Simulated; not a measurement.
Reaction (redistribution): `[CH3][Nb]([NH2])(=[O])[Cl]` + `F[Si@H]1O[C@@H]1Cl` → `[NH2][Nb](=[O])([Cl])[Cl]` + `C[C@H]1O[Si@H]1F`

Isolated molecules relaxed with PBE0-D4/def2-TZVP; ΔE leaves out vibrations. CCSD(T)/CBS adds triple-zeta CCSD(T) − MP2 to the extrapolated MP2 energy (def2 sets, frozen cores). DFT in def2-TZVPP. Elements past krypton have def2 core potentials. For Nb outer-core shells are correlated without core-valence functions, which leaves a few kJ/mol of doubt a bond. Each species was taken in one conformer, which may not be the lowest.

`[CH3][Nb]([NH2])(=[O])[Cl]`:

Cartesian coordinates in Å:
```
C -0.752 -0.280 1.353
Nb -0.237 -0.242 -0.734
N 1.497 0.645 -0.851
O 0.031 -1.856 -1.145
Cl -1.951 0.772 -1.916
H -1.720 -0.785 1.452
H -0.844 0.735 1.754
H -0.019 -0.832 1.946
H 1.628 1.645 -0.763
H 2.368 0.198 -1.098
```

`F[Si@H]1O[C@@H]1Cl`:

```xyz
7

F     1.173   -1.818   -0.626
Si    0.816   -0.392   -0.043
O    -0.003    0.641   -1.027
C    -0.867    0.225    0.079
Cl   -1.325    1.534    1.157
H     1.965    0.103    0.723
H    -1.758   -0.293   -0.263
```

`[NH2][Nb](=[O])([Cl])[Cl]`:

```xyz
7

N    -0.078   -1.027   -0.669
Nb    0.138    0.571    0.409
O     1.720    0.464    0.966
Cl   -0.137    2.445   -0.898
Cl   -1.345    0.539    2.169
H    -0.933   -1.267   -1.155
H     0.635   -1.725   -0.822
```

`C[C@H]1O[Si@H]1F`:

```xyz
10

C     0.638   -0.991    0.733
C     0.367   -0.131   -0.463
O    -1.036   -0.285   -1.010
Si   -0.790    1.244   -0.489
F    -1.541    1.704    0.831
H    -0.088   -0.823    1.530
H     1.634   -0.771    1.126
H     0.606   -2.050    0.459
H     1.093   -0.252   -1.267
H    -0.881    2.354   -1.451
```

Q: Is it downhill or uphill in electronic energy at CCSD(T)/CBS, and by how much? (An estimate is asked.)

A: The calculation gave: Downhill: ΔE = -201.9 kJ/mol.

Q: What do these levels give: ωB97X-V, B2PLYP, MP2/def2-TZVPP, SCS-MP2/def2-TZVPP, CCSD/def2-TZVPP, CCSD(T)/def2-TZVPP? (Best estimate.)

A: the program gave: ωB97X-V -201.4, B2PLYP -206.7, MP2/def2-TZVPP -212.1, SCS-MP2/def2-TZVPP -209.2, CCSD/def2-TZVPP -201.5, CCSD(T)/def2-TZVPP -201.9 kJ/mol.

Largest T1 diagnostic among the species: 0.021, so the coupled-cluster value is less sure than usual.

From PBE to PBE0 (25 % exact exchange), in def2-TZVPP and without D4, ΔE moves by −5.9 kJ/mol.

Wall times of runs on species here (7 to 10 atoms): PBE0-D4/def2-TZVPP single point (4 runs), 2.1 to 4 s each; wB97X-V/def2-TZVPP single point (4 runs), 4.8 to 11 s each; PBE0-D4/def2-TZVP relaxation (4 runs), 16 to 47 s each; PBE0-D4/def2-TZVP vibrational analysis (3 runs), 73 s to 2.3 min each; CCSD(T)/def2-TZVPP single point (4 runs), 85 s to 1.9 min each. They ran on 2 to 4 threads of various Arm Neoverse and Intel Xeon processors. The hosts were shared, and the program was a development build.
